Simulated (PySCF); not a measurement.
C$_{2}$H$_{5}$BiBr$_{2}$ (SMILES C[CH2][Bi]([Br])[Br]), singlet, geometry from GFN2-xTB (such geometries of metal compounds can be far from the true shape) (core potentials on Bi).

The PySCF input:
```python
from pyscf import gto, scf, dft

mol = gto.Mole()
mol.atom = '''
    Bi   -0.115273    0.156484    0.799100
    Br   -0.921451   -1.881753   -0.623256
    Br    1.925689    0.741680   -0.723828
    C    -1.481227    1.607179   -0.300339
    C    -1.449457    1.480041   -1.811284
    H    -1.173871    2.604848    0.006099
    H    -2.485506    1.428518    0.078079
    H    -1.766499    0.488342   -2.127142
    H    -0.449058    1.662834   -2.198092
    H    -2.121645    2.206550   -2.266547
'''
mol.basis = 'def2-sv(p)'
mol.ecp = {'Bi': 'def2-sv(p)'}
mol.charge = 0
mol.spin = 0
mol.verbose = 4
mol.max_memory = 1800
mol.build()

mf = dft.RKS(mol)
mf.xc = 'pbe0'
mf = mf.density_fit(auxbasis='def2-universal-jkfit')
mf.kernel()
```

Problem. What does this run give for the total energy, HOMO energy, HOMO-LUMO gap, number of basis functions, Mulliken (on the basis functions themselves) charges in atom order, nuclear repulsion energy?

Solution. 
total energy: -5440.8682 Eh
HOMO energy: -7.34 eV
HOMO-LUMO gap: 5.36 eV
number of basis functions: 128
Mulliken (on the basis functions themselves) charges in atom order: Bi1 0.76, Br2 -0.32, Br3 -0.32, C4 -0.52, C5 -0.34, H6 0.16, H7 0.16, H8 0.15, H9 0.15, H10 0.13
nuclear repulsion energy: 776.5050 Eh
